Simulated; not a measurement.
Question: Coulomb parameter of the 5f shell of the uranium ion U3+ in the model configuration [Rn] 5f1.5 7p1.5, as a second difference U = [E(n + 0.5) + E(n - 0.5) - 2 E(n)] / (0.5)^2 with all orbitals relaxed. "Bare": the charge of the atom changes with n. "Screened": the 7p shell takes up the change at fixed total charge, which measures U(5f,5f) + U(7p,7p) - 2 U(5f,7p). All-electron calculation, Dirac Kohn-Sham, PBE, spin-unpolarised, spherical densities, finite nucleus; open shells are shared between the two j in proportion to 2j + 1; Fermi nuclear charge, rms radius 5.8571 fm. Program: a radial shooting solver on a logarithmic mesh with Libxc functionals. Estimate both.

Answer: U(bare) = 14.202 eV, U(screened by 7p) = 5.052 eV.

Time and hardware: 5 timed runs behind this needed 0.22 s of wall time each, on one thread (processor not recorded).
